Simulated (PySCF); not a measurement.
Isomers of C5H4F4O2, one GFN2-xTB conformer each. Single-point energies are computed at PBE0/pcSseg-1 (PySCF, gas phase, no added dispersion term), electronic only.

Task: Rank them by PBE0/pcSseg-1 energy, lowest first (kJ/mol).
A. `[F:1][C@@H:2]1[CH:3]=[C:4]([O:5][C:6]([F:7])([F:8])[F:9])[O:10][CH2:11]1` with C3–C4–O5–C6 175°
B. `[F:1]/[CH:2]=[CH:3]/[O:4]/[CH:5]=[C:6](\[F:7])[O:8][CH:9]([F:10])[F:11]` with C2–C3–O4–C5 178°, C3–O4–C5–C6 178°, C5–C6–O8–C9 -128°, C6–O8–C9–F10 -166°
C. `[F:1][C:2]([F:3])([F:4])[O:5][C@@:6]1([F:7])[CH:8]=[CH:9][CH2:10][O:11]1` with C2–O5–C6–F7 82°

Result: C (0.0), A (40.0), B (217.6).

GFN2-xTB itself gives, in the same order: 0.0, 10.3, 175.6. Both levels put the same isomer lowest; measured from each level's own lowest isomer, the values differ by up to 42.0 kJ/mol (F/C=C/O/C=C(\F)OC(F)F: 175.6 against 217.6).

Task: Which frontier levels, dipoles and rotational constants go with these structures?

Result: 
| SMILES | HOMO (eV, PBE0/pcSseg-1) | LUMO (eV) | dipole (D) | A, B, C (MHz) |
| --- | --- | --- | --- | --- |
| FC(F)(F)O[C@@]1(F)C=CCO1 | -8.67 | -0.81 | 4.81 | 2215, 838.2, 780.3 |
| F[C@@H]1C=C(OC(F)(F)F)OC1 | -7.27 | 0.11 | 2.33 | 3004, 598.2, 567.3 |
| F/C=C/O/C=C(\F)OC(F)F | -6.56 | 0.13 | 0.40 | 3655, 333.3, 321.2 |

Time and hardware: 3 timed runs behind this (PBE0/pcSseg-1 NMR shielding; inputs of 15 atoms) took 33 to 53 s of wall time each, on one thread of Arm Neoverse V1 (where recorded). Some hosts were shared with other jobs, which can slow a run.
